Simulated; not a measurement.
The gradient vanishes at this geometry of TaCl4 (point group D2d).

```xyz
5

Ta     0.0000     0.0000     0.0000
Cl     1.6129    -0.6418    -1.4860
Cl     0.3167     0.5584     2.1930
Cl    -0.6839     1.9903    -0.8902
Cl    -1.2457    -1.9069     0.1831
```
Charge 0, spin multiplicity 2.

A frequency calculation with r2SCAN/def2-TZVP with def2 ECPs, unrestricted follows. What does it show?

Minimum. Modes (cm⁻¹): 76, 92, 106, 106, 129, 386, 393, 399, 399. No other multiplicity that converged ends lower. At this point <S²> = 0.75. Spin–orbit coupling is left out, which matters for heavy atoms.
